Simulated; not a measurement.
Species: Hs+. Configuration: [Hg] 5f14 6p5 6d6 7s2 (not the ground configuration).

Method: scalar-relativistic Kohn-Sham, PBEsol, spin-polarised, spherical densities, finite nucleus; open shells are filled with parallel spins first (spin-orbit coupling, left out, can overturn this in heavy ions); Fermi nuclear charge, rms radius 5.97 fm (estimated from 0.836 A^(1/3) + 0.57 fm); computed with a radial shooting solver on a logarithmic mesh with Libxc functionals.

Energy parts (eV):
total: -1156860.23
kinetic: 1485530.41
electron-nucleus: -3041313.90
Hartree: 415974.38
exchange-correlation: -17051.12

Orbitals (lengths in bohr, moments of r in powers of bohr; <r^-3> diverges for s and p1/2; r(max) is where P^2 peaks):
orbital  occ.  eigenvalue (eV)    r(max)      <r>  <r^-3>
1s up       1        -174084.1  0.005806  0.01051       -
1s down     1        -174084.0  0.005806  0.01051       -
2s up       1        -34819.20   0.03684  0.04410       -
2s down     1        -34819.04   0.03684  0.04410       -
2p up       3        -26837.59   0.03347  0.04359   97400
2p down     3        -26837.43   0.03347  0.04359   97400
3s up       1        -9239.467    0.1060   0.1147       -
3s down     1        -9239.378    0.1060   0.1147       -
3p up       3        -7097.408    0.1133   0.1232   25220
3p down     3        -7097.317    0.1133   0.1232   25220
3d up       5        -5691.576   0.09360   0.1133    2337
3d down     5        -5691.450   0.09360   0.1133    2337
4s up       1        -2586.885    0.2348   0.2450       -
4s down     1        -2586.723    0.2348   0.2450       -
4p up       3        -1892.501    0.2598   0.2720    7197
4p down     3        -1892.344    0.2598   0.2720    7197
4d up       5        -1357.110    0.2624   0.2809   625.4
4d down     5        -1356.933    0.2624   0.2808   625.4
4f up       7        -844.5990    0.2219   0.2679   146.4
4f down     7        -844.4307    0.2219   0.2679   146.4
5s up       1        -650.6560    0.4705   0.4873       -
5s down     1        -650.2954    0.4705   0.4874       -
5p up       3        -422.0449    0.5346   0.5601    1994
5p down     3        -421.7199    0.5347   0.5600    1993
5d up       5        -230.8976    0.5903   0.6369   150.2
5d down     5        -230.5233    0.5904   0.6363   150.3
5f up       7         -55.7391    0.6698   0.8009   23.39
5f down     7         -54.9069    0.6689   0.7947   23.68
6s up       1        -117.6137    0.9529    1.024       -
6s down     1        -115.9193    0.9496    1.018       -
6p up       3         -59.8703     1.158    1.284   359.1
6p down     2         -57.2342     1.151    1.277   367.8
6d up       5         -16.2129     1.549    1.886   14.66
6d down     1         -13.4305     1.551    1.949   14.01
7s up       1         -16.8855     2.233    2.526       -
7s down     1         -14.9834     2.284    2.621       -

The highest occupied level is 6d down at -13.431 eV. Spin moment in Bohr magnetons: 5. The electron density at the nucleus is 2.816e+07 e/bohr^3 (large components only). Summed over all electrons, <r^2> = 72.03 bohr^2, which gives a Langevin (diamagnetic) susceptibility term of -57 x 10^-6 cm^3/mol.

Cost: the run behind this took 0.56 s of wall time on one thread (processor not recorded).
